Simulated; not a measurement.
Reaction (ligand exchange at a B–C bond): `CB[SiH2]O` + NH₃ → `NB[SiH2]O` + CH₄

Computed with an electronic-structure code on PBE0-D4/def2-TZVP structures; ΔE is electronic, products minus reactants. CCSD(T)/CBS is the MP2 limit (def2-TZVPP, def2-QZVPP) plus CCSD(T) − MP2 in def2-TZVPP, frozen cores. This one scheme is used for every species. Functionals use def2-TZVPP. Each species was taken in one conformer, which may not be the lowest.

`CB[SiH2]O`:

Z-matrix (Å, degrees):
```
C
B 1 1.552
H 1 1.092 2 116.0
H 1 1.105 2 103.8 3 -116.7
H 1 1.093 2 114.3 3 129.6
Si 2 2.014 1 125.0 3 20.2
H 2 1.203 1 118.3 3 -163.6
O 6 1.660 2 115.5 1 -7.6
H 6 1.498 2 108.2 1 116.8
H 6 1.489 2 110.2 1 -126.1
H 8 0.957 6 117.3 2 58.9
```

NH₃:

```xyz
4

N     0.200   -0.041    0.194
H     0.157   -0.806   -0.468
H    -0.719    0.042    0.612
H     0.363    0.805   -0.338
```

`NB[SiH2]O`:

```xyz
10

N    -1.559   -0.167    1.074
B    -0.604    0.546    0.367
Si    0.754   -0.391   -0.797
O     2.302    0.155   -0.542
H    -2.261    0.269    1.650
H    -1.618   -1.172    1.070
H    -0.630    1.744    0.470
H     0.376   -0.232   -2.237
H     0.818   -1.856   -0.529
H     2.422    1.105   -0.527
```

CH₄:

Z-matrix (Å, degrees):
```
C
H 1 1.090
H 1 1.090 2 109.5
H 1 1.090 2 109.5 3 -120.0
H 1 1.090 2 109.5 3 120.0
```

```csv
level,ΔE (kJ/mol),difference from CCSD(T)/CBS
revPBE-D4,-145.0,-0.5
r2SCANh-D4,-146.8,-2.3
BHLYP-D4,-148.4,-3.9
CAM-B3LYP-D4,-151.6,-7.1
ωB97M-V,-147.0,-2.5
PBE,-148.1,-3.6
PBE0,-146.3,-1.8
MP2/def2-SVP,-168.0,-23.5
CCSD(T)/def2-SVP,-166.7,-22.2
CCSD(T)/def2-TZVPP,-147.1,-2.6
CCSD(T)/CBS,-144.5,0
```

Largest T1 diagnostic among the species: 0.013.

Leaving LDA and LC-ωPBE aside and taking each functional with its dispersion term where it has one, the values, not all of them listed here, spread over 8.6 kJ/mol, from CAM-B3LYP-D4 to B97M-V. LDA lies −6.0 kJ/mol from PBE without D4. In def2-TZVPP, CCSD(T) changes the Hartree–Fock value by −3.3 kJ/mol (the triples alone add −1.8 kJ/mol) and MP2 changes it by −5.4 kJ/mol. At CCSD(T), def2-SVP lies −22.2 kJ/mol from the extrapolated value and def2-TZVPP −2.6 kJ/mol.

CCSD(T)/CBS has its own doubt, a few kJ/mol and more with outer-core shells, so smaller differences from it don't rank the levels.

Wall-clock times of runs on species here (4 to 11 atoms): revPBE-D4/def2-TZVPP single point (4 runs), 0.25 to 2.2 s each; BHLYP-D4/def2-TZVPP single point (4 runs), 0.25 to 3.2 s each; LC-wPBE/def2-TZVPP single point (3 runs), 0.75 to 3 s each; B97M-V/def2-TZVPP single point (4 runs), 1 to 11 s each; PBE0-D4/def2-TZVP relaxation (4 runs), 0.85 to 37 s each; PBE0-D4/def2-TZVP vibrational analysis (4 runs), 1.7 s to 2.7 min each. They ran on 2 threads of various AMD EPYC and Arm Neoverse processors (where recorded). Some hosts were shared, so the times are rough. The program was a development build.
